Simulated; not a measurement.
Lv13+, 103 electrons, occupied as [Rn] 5f13 6d4 (not the ground configuration). Method: scalar-relativistic Kohn-Sham, LDA (Slater exchange, Perdew-Wang correlation), spin-polarised, spherical densities, finite nucleus; open shells are filled with parallel spins first (spin-orbit coupling, left out, can overturn this in heavy ions); Fermi nuclear charge, rms radius 6.12 fm (estimated from 0.836 A^(1/3) + 0.57 fm); computed with a radial shooting solver on a logarithmic mesh with Libxc functionals.

Radial electron density D(r) = 4 pi r^2 rho(r):

| r (bohr) | D(r) (e/bohr) | spin D(r) |
|---|---|---|
| 0.002097 | 147.1 | -0.000725 |
| 0.002422 | 158.9 | -0.000757 |
| 0.002797 | 169.6 | -0.000778 |
| 0.00323 | 178.4 | -0.000786 |
| 0.003731 | 184.8 | -0.000784 |
| 0.004309 | 188.3 | -0.000774 |
| 0.004976 | 188.3 | -0.000764 |
| 0.005747 | 184.9 | -0.000765 |
| 0.006637 | 178.4 | -0.000786 |
| 0.007665 | 170.1 | -0.000828 |
| 0.008852 | 161.7 | -0.000856 |
| 0.01022 | 155.6 | -0.000764 |
| 0.01181 | 154.2 | -0.000297 |
| 0.01353 | 159.3 | 0.000952 |
| 0.01562 | 172.4 | 0.00402 |
| 0.01804 | 192.2 | 0.0104 |
| 0.02083 | 215.0 | 0.0226 |
| 0.02406 | 235.0 | 0.0438 |
| 0.02779 | 245.9 | 0.0784 |
| 0.03209 | 243.4 | 0.130 |
| 0.03706 | 228.5 | 0.201 |
| 0.0428 | 208.6 | 0.288 |
| 0.04943 | 195.3 | 0.380 |
| 0.05709 | 197.8 | 0.455 |
| 0.06593 | 216.2 | 0.488 |
| 0.07614 | 238.4 | 0.463 |
| 0.08794 | 246.4 | 0.403 |
| 0.1016 | 230.0 | 0.379 |
| 0.1173 | 198.1 | 0.493 |
| 0.1344 | 174.2 | 0.775 |
| 0.1552 | 171.7 | 1.16 |
| 0.1792 | 186.7 | 1.37 |
| 0.207 | 193.4 | 1.13 |
| 0.239 | 172.3 | 0.495 |
| 0.2761 | 130.8 | 0.00266 |
| 0.3188 | 94.79 | 0.314 |
| 0.3682 | 81.04 | 1.51 |
| 0.4252 | 82.65 | 2.80 |
| 0.4911 | 82.02 | 3.15 |
| 0.5672 | 71.10 | 2.46 |
| 0.655 | 54.87 | 1.76 |
| 0.7564 | 40.72 | 2.17 |
| 0.8736 | 30.58 | 3.66 |
| 1.009 | 22.47 | 5.07 |
| 1.165 | 14.93 | 5.23 |
| 1.335 | 8.735 | 4.12 |
| 1.542 | 4.044 | 2.41 |
| 1.78 | 1.466 | 1.04 |
| 2.056 | 0.4001 | 0.322 |
| 2.375 | 0.07855 | 0.0689 |
| 2.743 | 0.01051 | 0.00977 |
| 3.167 | 0.0009011 | 0.000868 |

D(r) has 5 maxima, at r = 0.00463, 0.0292, 0.0859, 0.200, 0.453 bohr, and minima at 0.0113, 0.0523, 0.147, 0.380 bohr, inside which lie 1.76, 10.45, 30.33, 62.90 electrons.

Cost: the calculation behind this took 0.36 s on one thread (processor not recorded).
